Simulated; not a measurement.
Consider the cleavage of the Ge–B bond: `C[BH][GeH2][Cl]` + `N[Si](F)(F)Cl` → `F[Si](F)(Cl)[NH][GeH2][Cl]` + `BC`.

Isolated molecules relaxed with PBE0-D4/def2-TZVP; ΔE leaves out vibrations. CBS: MP2 limit from def2 TZ/QZ plus the TZ coupled-cluster correction, frozen cores. This one scheme is used for every species. For Ge outer-core shells are correlated without core-valence functions, which leaves a few kJ/mol of doubt a bond. Scalar relativity is left out up to krypton. One conformer a species, not always the lowest.

```csv
level,ΔE (kJ/mol)
MP2/def2-TZVPP,-28.9
MP2/CBS(def2),-25.0
```

Q: What does CCSD(T)/CBS give? (An estimate is asked.)

A: The calculation gave: -19.7 kJ/mol. The listed levels differ from it by -9.2, -5.3 kJ/mol.

Largest T1 diagnostic among the species: 0.011.

The D4 term adds −8.0 kJ/mol with B3LYP and −4.6 kJ/mol with PBE0; it sums over pairs of atoms, weighted by their polarisabilities, and B3LYP, whose exchange is more repulsive, gets the larger term. From PBE to PBE0 (25 % exact exchange), in def2-TZVPP and without D4, ΔE moves by −5.0 kJ/mol.

B3LYP here is the variant with VWN-RPA as its local correlation; programs differ in this.

CCSD(T)/CBS has its own doubt, a few kJ/mol and more with outer-core shells, so smaller differences from it don't rank the levels.

Wall-clock times of runs on species here (7 to 10 atoms): PBE0-D4/def2-TZVPP single point (4 runs), 1.3 to 8.5 s each on 2 to 4 threads, plus one NVIDIA H100 GPU for one of the runs; PBE0-D4/def2-TZVP vibrational analysis, 38 s on 2 threads. They ran on AMD EPYC 7R13 or Arm Neoverse V2 (where recorded). Some hosts and some GPUs were shared with other jobs. The program was a development build.
